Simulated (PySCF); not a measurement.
The complex Nb(CH3)4 (charge 0) contains Nb(IV), shell d1. The structure is a PBE0-D3(BJ)/def2-SVP geometry optimised for multiplicity 2; coordination tetrahedral, point group D2d, metal–donor distances 2.15 Å.

The d shell alone is too small an active space for Nb(CH3)4 (an active orbital has only 0.50 squared overlap with the free ion's shell): its levels, fitted parameters, g values and moments show what this model gives and aren't sound predictions.

```
17

Nb    0.000    0.000    0.000
C     1.211    1.300    1.211
H     2.292    1.164    1.022
H     0.967    2.351    0.967
H     1.022    1.164    2.292
C     1.211   -1.300   -1.211
H     2.292   -1.164   -1.022
H     0.967   -2.351   -0.967
H     1.022   -1.164   -2.292
C    -1.211   -1.300    1.211
H    -2.292   -1.164    1.022
H    -0.967   -2.351    0.967
H    -1.022   -1.164    2.292
C    -1.211    1.300   -1.211
H    -2.292    1.164   -1.022
H    -0.967    2.351   -0.967
H    -1.022    1.164   -2.292
```

Method (PySCF 2.14, density fitting): CASSCF(1,5) with orbitals averaged over all microstates of the shell, strongly contracted NEVPT2 on the averaged canonical orbitals; basis x2c-TZVPall; spin-free X2C; gas phase; spin-orbit coupling by state interaction with the mean-field operator over all roots.

Q: What is the ground state?

A: 2B1 (from 2E) (S = 1/2, orbital degeneracy 1), with 1.0 electrons in the lower (e-type) set and 0.0 in the upper (t2-type) set, by NEVPT2.

Q: List the excited states of the same spin.

A: By NEVPT2: 2A1 (from 2E) at 744 cm⁻¹; 2B2 (from 2T2) at 13486 cm⁻¹ (742 nm); 2E (from 2T2) at 14736 cm⁻¹ (679 nm). The strongest, at 14736 cm⁻¹, has f = 1.5e-02.

Q: What ligand-field parameters describe the result?

A: At NEVPT2 level: orbital energies 0, 744, 13486, 14736, 14736 cm⁻¹; 10Dq = 13947 cm⁻¹ (difference of the means of the two sets); ζ = 303 cm⁻¹ (free ion 721), lowered by covalency.

Q: What magnetic behaviour follows?

A: The ground doublet has g = 1.848, 1.965, 1.965. μeff is 1.69 μB at 300 K and 1.67 μB at 10 K; the spin-only value is 1.73 μB.

Charge-transfer states lie outside this active space and may come lower than some of these levels. NEVPT2 on the d shell alone tends to put d–d bands too high for such charged or covalently bound ions.

The job took 19 s on one thread of AMD EPYC 9R45 96-Core Processor (shared host), with 259 basis functions and a peak of 0.9 GiB, launched as `OMP_NUM_THREADS=1 python lf_run.py task.json out`.
